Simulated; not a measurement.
Si(GeH3)Me3 (C3H12GeSi). Charge 0, multiplicity 1. Geometry PBE0-D4/def2-SVP.

Cartesian coordinates in Å:
```
C -0.0813 1.0521 1.6308
C 1.7408 -0.8583 0.0333
C -1.2819 -1.4368 0.2576
Ge -0.3639 1.1954 -1.8483
Si 0.0250 -0.0847 0.1313
H 0.6484 2.3557 -1.9853
H -1.7777 1.8203 -1.8574
H -0.2398 0.3298 -3.1229
H 0.0961 0.4837 2.5588
H -1.0738 1.5226 1.7083
H 0.6701 1.8553 1.5787
H 1.9469 -1.4557 0.9369
H 2.5240 -0.0885 -0.0475
H 1.8307 -1.5244 -0.8389
H -1.2454 -2.1126 -0.6109
H -2.2957 -1.0104 0.3114
H -1.1224 -2.0436 1.1643
```

LC-ωPBE has ω = 0.4 bohr⁻¹.

Estimate the orbital energies around the gap (eV) with PBE-D4/def2-SVP, r2SCAN-D4/def2-TZVP, PBE0-D4/def2-SVP, PBE0-D4/def2-TZVP, LC-ωPBE/def2-TZVP.


```json
{"orbital": "HOMO−13", "PBE-D4/def2-SVP": "-16.53", "r2SCAN-D4/def2-TZVP": "-17.69", "PBE0-D4/def2-SVP": "-18.88", "PBE0-D4/def2-TZVP": "-19.10", "LC-ωPBE/def2-TZVP": "-22.48"}
{"orbital": "HOMO−12", "PBE-D4/def2-SVP": "-13.41", "r2SCAN-D4/def2-TZVP": "-14.03", "PBE0-D4/def2-SVP": "-15.25", "PBE0-D4/def2-TZVP": "-15.29", "LC-ωPBE/def2-TZVP": "-18.90"}
{"orbital": "HOMO−11", "PBE-D4/def2-SVP": "-11.06", "r2SCAN-D4/def2-TZVP": "-11.52", "PBE0-D4/def2-SVP": "-12.76", "PBE0-D4/def2-TZVP": "-12.78", "LC-ωPBE/def2-TZVP": "-16.00"}
{"orbital": "HOMO−10", "PBE-D4/def2-SVP": "-10.10", "r2SCAN-D4/def2-TZVP": "-10.57", "PBE0-D4/def2-SVP": "-11.69", "PBE0-D4/def2-TZVP": "-11.72", "LC-ωPBE/def2-TZVP": "-14.77"}
{"orbital": "HOMO−9", "PBE-D4/def2-SVP": "-9.93", "r2SCAN-D4/def2-TZVP": "-10.41", "PBE0-D4/def2-SVP": "-11.53", "PBE0-D4/def2-TZVP": "-11.56", "LC-ωPBE/def2-TZVP": "-14.58"}
{"orbital": "HOMO−8", "PBE-D4/def2-SVP": "-9.93", "r2SCAN-D4/def2-TZVP": "-10.41", "PBE0-D4/def2-SVP": "-11.53", "PBE0-D4/def2-TZVP": "-11.56", "LC-ωPBE/def2-TZVP": "-14.58"}
{"orbital": "HOMO−7", "PBE-D4/def2-SVP": "-9.49", "r2SCAN-D4/def2-TZVP": "-9.97", "PBE0-D4/def2-SVP": "-11.05", "PBE0-D4/def2-TZVP": "-11.09", "LC-ωPBE/def2-TZVP": "-14.04"}
{"orbital": "HOMO−6", "PBE-D4/def2-SVP": "-9.49", "r2SCAN-D4/def2-TZVP": "-9.97", "PBE0-D4/def2-SVP": "-11.05", "PBE0-D4/def2-TZVP": "-11.09", "LC-ωPBE/def2-TZVP": "-14.04"}
{"orbital": "HOMO−5", "PBE-D4/def2-SVP": "-9.22", "r2SCAN-D4/def2-TZVP": "-9.68", "PBE0-D4/def2-SVP": "-10.76", "PBE0-D4/def2-TZVP": "-10.81", "LC-ωPBE/def2-TZVP": "-13.71"}
{"orbital": "HOMO−4", "PBE-D4/def2-SVP": "-7.92", "r2SCAN-D4/def2-TZVP": "-8.34", "PBE0-D4/def2-SVP": "-9.27", "PBE0-D4/def2-TZVP": "-9.30", "LC-ωPBE/def2-TZVP": "-12.12"}
{"orbital": "HOMO−3", "PBE-D4/def2-SVP": "-7.92", "r2SCAN-D4/def2-TZVP": "-8.34", "PBE0-D4/def2-SVP": "-9.26", "PBE0-D4/def2-TZVP": "-9.30", "LC-ωPBE/def2-TZVP": "-12.12"}
{"orbital": "HOMO−2", "PBE-D4/def2-SVP": "-7.28", "r2SCAN-D4/def2-TZVP": "-7.63", "PBE0-D4/def2-SVP": "-8.61", "PBE0-D4/def2-TZVP": "-8.63", "LC-ωPBE/def2-TZVP": "-11.37"}
{"orbital": "HOMO−1", "PBE-D4/def2-SVP": "-7.28", "r2SCAN-D4/def2-TZVP": "-7.63", "PBE0-D4/def2-SVP": "-8.61", "PBE0-D4/def2-TZVP": "-8.63", "LC-ωPBE/def2-TZVP": "-11.37"}
{"orbital": "HOMO", "PBE-D4/def2-SVP": "-6.31", "r2SCAN-D4/def2-TZVP": "-6.62", "PBE0-D4/def2-SVP": "-7.45", "PBE0-D4/def2-TZVP": "-7.46", "LC-ωPBE/def2-TZVP": "-10.00"}
{"orbital": "LUMO", "PBE-D4/def2-SVP": "0.27", "r2SCAN-D4/def2-TZVP": "0.32", "PBE0-D4/def2-SVP": "1.06", "PBE0-D4/def2-TZVP": "0.72", "LC-ωPBE/def2-TZVP": "2.74"}
{"orbital": "LUMO+1", "PBE-D4/def2-SVP": "0.27", "r2SCAN-D4/def2-TZVP": "0.33", "PBE0-D4/def2-SVP": "1.06", "PBE0-D4/def2-TZVP": "0.83", "LC-ωPBE/def2-TZVP": "2.98"}
{"orbital": "LUMO+2", "PBE-D4/def2-SVP": "0.51", "r2SCAN-D4/def2-TZVP": "0.61", "PBE0-D4/def2-SVP": "1.31", "PBE0-D4/def2-TZVP": "0.83", "LC-ωPBE/def2-TZVP": "2.98"}
{"orbital": "LUMO+3", "PBE-D4/def2-SVP": "0.88", "r2SCAN-D4/def2-TZVP": "0.96", "PBE0-D4/def2-SVP": "1.82", "PBE0-D4/def2-TZVP": "1.42", "LC-ωPBE/def2-TZVP": "3.58"}
{"orbital": "LUMO+4", "PBE-D4/def2-SVP": "1.61", "r2SCAN-D4/def2-TZVP": "1.70", "PBE0-D4/def2-SVP": "2.54", "PBE0-D4/def2-TZVP": "1.94", "LC-ωPBE/def2-TZVP": "4.05"}
{"orbital": "LUMO+5", "PBE-D4/def2-SVP": "2.16", "r2SCAN-D4/def2-TZVP": "2.10", "PBE0-D4/def2-SVP": "3.06", "PBE0-D4/def2-TZVP": "2.25", "LC-ωPBE/def2-TZVP": "4.29"}
```

Wall-clock times with 17 atoms in the input: PBE-D4/def2-SVP single point, 1.7 s; PBE0-D4/def2-SVP single point, 2.4 s; LC-wPBE/def2-TZVP single point, 3.7 s; PBE0-D4/def2-TZVP single point, 4.6 s; r2SCAN-D4/def2-TZVP single point, 6 s. They ran on 4 threads of Arm Neoverse V1. Launch command: `dft run in.yaml --threads 4 --pin off --events-out ev --progress --plain --max-ram 4787MiB`. The times give a sense of scale, and aren't a controlled comparison. The hosts were shared, so the times are rough. The program was a development build.
